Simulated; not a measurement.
C$_{6}$H$_{11}$O$_{3}$ (SMILES [CH2]C(COC)OC(C)=O), doublet, geometry from GFN2-xTB. Base run: the program with MP2/6-31G.

The program was given this input:
Input:
```yaml
crystal:
  periodic: [false, false, false]
  atoms:
    - {symbol: C, position_ang: [-0.52232145, -2.09738803, 0.96441862]}
    - {symbol: C, position_ang: [-0.14666433, -1.12413656, -0.06604546]}
    - {symbol: C, position_ang: [-1.32210572, -0.18622938, -0.44675322]}
    - {symbol: O, position_ang: [-1.77517719, 0.47252312, 0.70670541]}
    - {symbol: C, position_ang: [-2.79112863, 1.40255086, 0.43591799]}
    - {symbol: O, position_ang: [0.96170813, -0.35769041, 0.40035508]}
    - {symbol: C, position_ang: [1.71059068, 0.26233077, -0.51341993]}
    - {symbol: C, position_ang: [2.84092827, 1.01170567, 0.14031209]}
    - {symbol: O, position_ang: [1.51100613, 0.20492291, -1.69970732]}
    - {symbol: H, position_ang: [-1.36364994, -2.73771105, 0.79647499]}
    - {symbol: H, position_ang: [-0.06655361, -2.04617740, 1.93058277]}
    - {symbol: H, position_ang: [0.14767620, -1.61668362, -1.01260935]}
    - {symbol: H, position_ang: [-0.97165850, 0.53707340, -1.19829361]}
    - {symbol: H, position_ang: [-2.12525846, -0.79244401, -0.89299022]}
    - {symbol: H, position_ang: [-2.44511278, 2.18195308, -0.25479694]}
    - {symbol: H, position_ang: [-3.05962417, 1.85367368, 1.38865917]}
    - {symbol: H, position_ang: [-3.67179704, 0.91390904, 0.00018077]}
    - {symbol: H, position_ang: [2.50312698, 1.44899027, 1.07474311]}
    - {symbol: H, position_ang: [3.64379636, 0.30975645, 0.35700004]}
    - {symbol: H, position_ang: [3.21296575, 1.77661548, -0.53435686]}
basis:
  gaussian:
    orbitals: 6-31G
magnetization: {spin_polarized: true, initial_magnetization: 1}
correlation: {method: mp2}
```

Each row names what was changed in the base input (with any setting that the change needs).

```
change                         ΔE vs base (kcal/mol)  SCF-reference <S^2>
-----------------------------  ---------------------  -------------------
base                                           0.000                0.763
charge = 1; multiplicity = 1                   185.2                0.000
charge = -1; multiplicity = 1                  42.36                0.000
charge = 2; multiplicity = 2                   519.2                0.766
charge = 1; multiplicity = 3                   224.8                2.023
charge = 0; multiplicity = 6                   339.6                8.789
charge = 0; multiplicity = 4                   140.0                3.777
```

All states are at the same geometry, so the differences are vertical. Another spin state of an ion may lie lower. Anions depend strongly on diffuse functions, and one that lies above the neutral species isn't bound at this level. A row whose <S^2> is well above S(S+1) is a mixture of spin states.
